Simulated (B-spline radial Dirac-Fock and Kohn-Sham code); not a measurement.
# Energy-loss ionisation edge N6 of Rf

System: the Rf atom, [Rn] 5f14 6d2 7s2 (predicted ground configuration). Method: the first Born approximation with generalised oscillator strengths from a Dirac-Hartree-Slater potential (longitudinal and transverse terms; continuum final states only, so no white lines or fine structure). Computed with a radial finite-basis atomic code. The edge is taken at 724.3 eV (orbital energy of the model).

Edge shape dσ/dE in barn per eV:

```
E − edge (eV)  100 kV, 10 mrad  120 kV, 10 mrad  300 kV, 100 mrad
            1            0.753            0.759              1.12
            3            0.757            0.764              1.17
            6            0.768            0.775              1.32
           10            0.790            0.800              1.61
           15            0.815            0.826              1.97
           20            0.829            0.842              2.20
           30            0.889            0.904              2.47
           40             1.12             1.14              2.86
           50             1.67             1.70              3.65
           65             3.56             3.62              6.23
           80             7.06             7.19              11.1
          100             13.4             13.6              20.1
          125             19.7             20.2              29.7
          150             21.7             22.3              33.4
          200             19.7             20.3              31.9
          250             16.4             17.0              28.0
          300             13.5             14.1              24.4
```

For the first setting the maximum lies 150 eV above the edge, a delayed edge: the centrifugal barrier keeps slow electrons of high angular momentum away from the core. The intensity 300 eV above the edge is 62 % of the maximum.
